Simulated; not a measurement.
A set of 12 reactions (group exchange), with CCSD(T)/CBS values in kJ/mol:

| reaction | ΔE |
| --- | --- |
| `BO[SiH2]S[SiH3]` + `COC` → `BCOC` + `O[SiH2]S[SiH3]` | 133.8 |
| `NCN[SiH3]` + `[SiH3][SbH2]` → `[SiH3][SbH][SiH3]` + `NCN` | 1.2 |
| `CCSS` + `NBO` → `CCB(N)O` + `SS` | -16.4 |
| `C=COC` + `CO[SiH](O)Cl` → `C=C[Si](O)(Cl)OC` + CH₃OH | -53.4 |
| `N=CC(F)F` + `FC1C[SiH2]1` → `N=CC1(F)C[SiH2]1` + `FCF` | -18.9 |
| `C#C[Se]BF` + SiH₄ → `FB[SiH3]` + `C#C[SeH]` | 102.8 |
| `CC[SeH]` + `BC=C` → `C=CB[SeH]` + `CC` | -136.3 |
| `O=C(O)[SeH]` + `C[SiH3]` → `[SiH3]C[SeH]` + `O=CO` | 22.8 |
| `[CH3][Al]([NH2])[NH2]` + `N=CO` → `N=[C](O)[Al]([NH2])[NH2]` + CH₄ | 3.8 |
| `[CH3][GeH2][CH2]Cl` + `C#CC` → `C#CCCCl` + `[CH3][GeH3]` | 20.6 |
| `CC(C)(C)C#N` + `CC[SiH2]O` → `CCC[SiH2]O` + `CC(C)C#N` | 10.3 |
| `N=C(S)[SiH2]O` + `[CH3][GaH2]` → `O[SiH2][CH2][GaH2]` + `N=CS` | -33.3 |

Calculated with an electronic-structure code (gas phase, PBE0-D4/def2-TZVP geometries, no zero-point term in ΔE). CCSD(T)/CBS is the MP2 limit (def2-TZVPP, def2-QZVPP) plus CCSD(T) − MP2 in def2-TZVPP, frozen cores. This one scheme is used for every species. DFT in def2-TZVPP. B3LYP here is the variant with VWN-RPA as its local correlation; programs differ in this. def2 core potentials past Kr. For Ga, Ge, Sb, Se outer-core shells are correlated without core-valence functions, which leaves a few kJ/mol of doubt a bond. Scalar relativity is left out up to krypton. Each species was taken in one conformer, which may not be the lowest. Close contacts that the SMILES don't draw, and that count in the energies: Ga···O 2.24 Å in `O[SiH2][CH2][GaH2]`.

Problem. Give the mean, mean absolute and largest difference (level minus CCSD(T)/CBS, kJ/mol) for: PBE-D4, r2SCAN-D4, PBE0-D4, B3LYP-D4, ωB97X-V, ωB97M-V, B3LYP, MP2/def2-TZVPP, HF/def2-QZVPP, MP2/def2-QZVPP, SCS-MP2/def2-QZVPP, HF/CBS(def2), MP2/CBS(def2), CCSD/CBS(def2). (Best estimate.)

Solution. The calculation gave: 
```json
{"level": "PBE-D4", "mean": "-0.3", "mean absolute": "6.4", "largest": "12.9"}
{"level": "r2SCAN-D4", "mean": "1.2", "mean absolute": "4.4", "largest": "16.3"}
{"level": "PBE0-D4", "mean": "-0.8", "mean absolute": "4.1", "largest": "7.9"}
{"level": "B3LYP-D4", "mean": "1.8", "mean absolute": "3.9", "largest": "8.4"}
{"level": "ωB97X-V", "mean": "1.1", "mean absolute": "3.4", "largest": "9.7"}
{"level": "ωB97M-V", "mean": "1.0", "mean absolute": "2.6", "largest": "5.8"}
{"level": "B3LYP", "mean": "2.6", "mean absolute": "5.2", "largest": "16.2"}
{"level": "MP2/def2-TZVPP", "mean": "1.2", "mean absolute": "3.0", "largest": "10.1"}
{"level": "HF/def2-QZVPP", "mean": "3.4", "mean absolute": "8.1", "largest": "20.5"}
{"level": "MP2/def2-QZVPP", "mean": "1.1", "mean absolute": "2.7", "largest": "10.0"}
{"level": "SCS-MP2/def2-QZVPP", "mean": "1.8", "mean absolute": "2.4", "largest": "6.1"}
{"level": "HF/CBS(def2)", "mean": "3.4", "mean absolute": "8.2", "largest": "20.7"}
{"level": "MP2/CBS(def2)", "mean": "0.9", "mean absolute": "3.0", "largest": "10.1"}
{"level": "CCSD/CBS(def2)", "mean": "-0.1", "mean absolute": "1.6", "largest": "-3.0"}
```

The largest T1 diagnostic in the set is 0.016, for `O=CO` (customary mark 0.02).

CCSD(T)/CBS is a level of theory with its own doubt, and the functionals carry their triple-zeta basis error, so these figures describe this set and don't rank the functionals.

Wall-clock times of runs on species here (4 to 15 atoms): PBE-D4/def2-TZVPP single point (48 runs), 0.3 to 9.5 s each on 2 to 4 threads, plus one NVIDIA H100 GPU for 2 of the runs; B3LYP-D4/def2-TZVPP single point (48 runs), 0.4 to 9.5 s each on 2 to 4 threads, plus one NVIDIA H100 GPU for 2 of the runs; B97M-V/def2-TZVPP single point (37 runs), 1 to 15 s each on 2 to 4 threads, plus one NVIDIA H100 GPU for one of the runs; CCSD(T)/def2-QZVPP single point (11 runs), 4.8 s to 9.2 min each on 2 threads, plus one NVIDIA H100 GPU for 3 of the runs; MP2/def2-QZVPP single point (35 runs), 3.5 to 39 s each on 2 to 4 threads, plus one NVIDIA H100 GPU for 4 of the runs; PBE0-D4/def2-TZVP vibrational analysis (37 runs), 1.7 s to 5.7 min each on 2 to 4 threads, plus one NVIDIA H100 GPU for 2 of the runs. They ran on various AMD EPYC, Arm Neoverse and Intel Xeon processors (where recorded). Some hosts and some GPUs were shared with other jobs. The program was a development build.
